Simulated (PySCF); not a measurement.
Precursor series Ti OCH3-SH. Gas-phase values, no solvent. One relaxed conformer stands for each flexible species; it need not be the lowest.

The HOMO–LUMO gap from two functionals at the same geometries (BP86-D3(BJ)/def2-SVP), both in PySCF: PBE-D3(BJ)/def2-TZVP and TPSSh-D3(BJ)/def2-TZVP. 

```
species                                        PBE-D3(BJ)/def2-TZVP (eV)  TPSSh-D3(BJ)/def2-TZVP (eV)
---------------------------------------------  -------------------------  ---------------------------
0 of 4 OCH3 replaced by SH ([Ti(OCH3)4])                            4.24                         5.37
2 of 4 OCH3 replaced by SH ([Ti(OCH3)2(SH)2])                       3.01                         3.93
3 of 4 OCH3 replaced by SH                                          2.82                         3.75
4 of 4 OCH3 replaced by SH ([Ti(SH)4])                              2.80                         3.76
```

Over these rows, drawn at random from the members with no instability flagged (it was tested for open shells, ions and some series alone), PBE minus TPSSh-D3(BJ): mean -0.98 eV, from -1.13 eV to -0.92 eV.
